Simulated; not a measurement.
Pa VI, 86 electrons, occupied as [Rn].

Method: Dirac Kohn-Sham, LB94 model potential, spin-unpolarised, spherical densities, finite nucleus; Fermi nuclear charge, rms radius 5.6995 fm; computed with a radial shooting solver on a logarithmic mesh with Libxc functionals.

Energy parts (hartree):
part                   energy
kinetic            33266.5058
electron-nucleus  -70126.1782
Hartree            10045.2569
(The LB94 potential has no energy functional, so no total or exchange-correlation energy is given.)

Orbitals (lengths in bohr, moments of r in powers of bohr; r(max) is where P^2 peaks):
orbital,occ.,eigenvalue (hartree),r(max),<r>
1s1/2,2,-4153.919,0.008284,0.01386
2s1/2,2,-775.2695,0.04933,0.05741
2p1/2,2,-748.6837,0.03524,0.04649
2p3/2,4,-614.5057,0.04408,0.05660
3s1/2,2,-196.9898,0.1392,0.1494
3p1/2,2,-184.6044,0.1288,0.1403
3p3/2,4,-153.8119,0.1463,0.1585
3d3/2,4,-133.6617,0.1126,0.1367
3d5/2,6,-127.3693,0.1173,0.1421
4s1/2,2,-51.57354,0.3103,0.3259
4p1/2,2,-45.97514,0.3061,0.3242
4p3/2,4,-38.04142,0.3406,0.3605
4d3/2,4,-28.95813,0.3287,0.3577
4d5/2,6,-27.49056,0.3387,0.3686
4f5/2,6,-15.58169,0.2884,0.3586
4f7/2,8,-15.20015,0.2929,0.3640
5s1/2,2,-13.18465,0.6450,0.6793
5p1/2,2,-11.01539,0.6640,0.7068
5p3/2,4,-9.11972,0.7371,0.7859
5d3/2,4,-5.90799,0.7991,0.8787
5d5/2,6,-5.62450,0.8227,0.9057
6s1/2,2,-3.79751,1.348,1.444
6p1/2,2,-3.12092,1.459,1.582
6p3/2,4,-2.74393,1.633,1.764

The highest occupied level is 6p3/2 at -74.666 eV. For comparison, the ionisation energy in NIST's Atomic Spectra Database is 72 eV (theoretical). In exact Kohn-Sham theory the highest level is minus the ionisation energy, but local and semilocal functionals leave it too shallow, through self-interaction and a potential that decays too fast; potentials with the right tail come closer. Summed over all electrons, <r^2> = 43.31 bohr^2, which gives a Langevin (diamagnetic) susceptibility term of -34.3 x 10^-6 cm^3/mol. The electron density at the nucleus is 5.729e+06 e/bohr^3. The density falls to 0.001 e/bohr^3 at r = 3.34 bohr.

The calculation behind this took 0.19 s on one thread (processor not recorded).
